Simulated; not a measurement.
Results of a calculation; reference values are marked as such.
Q: All-electron atom: Ds10+ in [Rn] 5f14 (the NIST ground configuration). Code: a radial shooting solver on a logarithmic mesh with Libxc functionals. Model: Dirac Kohn-Sham, BLYP, spin-unpolarised, spherical densities, finite nucleus; Fermi nuclear charge, rms radius 6.05 fm (estimated from 0.836 A^(1/3) + 0.57 fm). Some entries of the table are withheld. Estimate them.

orbital,occ.,eigenvalue (hartree),<r^2> (bohr^2)
1s1/2,2,-6701.410,0.0001504
2s1/2,2,-1353.589,0.002141
2p1/2,2,-1318.458,(1)
2p3/2,4,-958.8111,(2)
3s1/2,2,-364.4913,0.01411
3p1/2,2,-347.2341,0.01234
3p3/2,4,-260.6646,0.01831
3d3/2,4,-233.4142,0.01342
3d5/2,6,-218.2727,0.01494
4s1/2,2,-106.6426,0.06355
4p1/2,2,-98.22229,0.06173
4p3/2,4,-73.74899,0.08597
4d3/2,4,-60.57538,(3)
4d5/2,6,-56.54365,(4)
4f5/2,6,-39.22924,0.07665
4f7/2,8,-38.05232,0.07973
5s1/2,2,-30.95097,0.2477
5p1/2,2,-27.22473,0.2577
5p3/2,4,-20.31817,0.3563
5d3/2,4,-14.87097,0.4057
5d5/2,6,-13.88022,0.4411
6s1/2,2,-9.60469,1.020
6p1/2,2,-8.26567,1.151
5f5/2,6,(5),0.6188
5f7/2,8,(6),0.6463
6p3/2,4,-6.74859,1.600

A: 
(1) 2p1/2 <r^2> (bohr^2): 0.001388
(2) 2p3/2 <r^2> (bohr^2): 0.002536
(3) 4d3/2 <r^2> (bohr^2): 0.08188
(4) 4d5/2 <r^2> (bohr^2): 0.08885
(5) 5f5/2 eigenvalue (hartree): -7.50333
(6) 5f7/2 eigenvalue (hartree): -7.30036

Timing: the run behind this needed 0.51 s on one thread (processor not recorded).
